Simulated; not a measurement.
Polarisabilities and homonuclear dispersion coefficients (atomic units). Level of theory: scalar-relativistic Kohn-Sham, exchange-only LDA, spin-polarised, spherical densities, finite nucleus; open shells are filled with parallel spins first (spin-orbit coupling, left out, can overturn this in heavy ions); Fermi nuclear charge, rms radius of each element as measured or else 0.836 A^(1/3) + 0.57 fm (a radial shooting solver on a logarithmic mesh with Libxc functionals). Response by self-consistent Sternheimer equations with the Hartree and adiabatic exchange-only LDA kernel, the relativistic mass of each level held fixed and spin-orbit coupling left out. For heavy and open-shell atoms this level of theory can miss by tens of per cent. "Uncoupled" leaves out the induced potential. Quadrupole and octupole values are given only where no p, d or f shell is open.

| species | configuration | alpha1 (bohr^3) | alpha1, uncoupled | alpha2 (bohr^5) | alpha3 (bohr^7) | C6 | C8 | recommended alpha1 |
|---|---|---|---|---|---|---|---|---|
| P | [Ne] 3s2 3p3 | 30.41 | 45.36 | - | - | 232.1 | - | 25 +/- 1 |
| Pr2+ | [Xe] 4f3 | 19.79 | 66.47 | - | - | 74.22 | - | - |
| Cd2+ | [Kr] 4d10 | 5.877 | 9.065 | 24.55 | 118.4 | 30.22 | 486.0 | - |
| Xe | [Xe] | 30.69 | 51.12 | 260.5 | 4725 | 331.8 | 14540 | 27.32 +/- 0.2 |
| Hs2+ | [Rn] 5f14 6d5 7s1 | 18.42 | 32.02 | - | - | 163.3 | - | - |

Recommended values: Schwerdtfeger and Nagle, table of static dipole polarisabilities (2023 update), measured or computed.

Cost: 5 timed runs behind this took 0.91 to 3.5 s of wall time each (median 1.3 s), on one thread (processor not recorded).
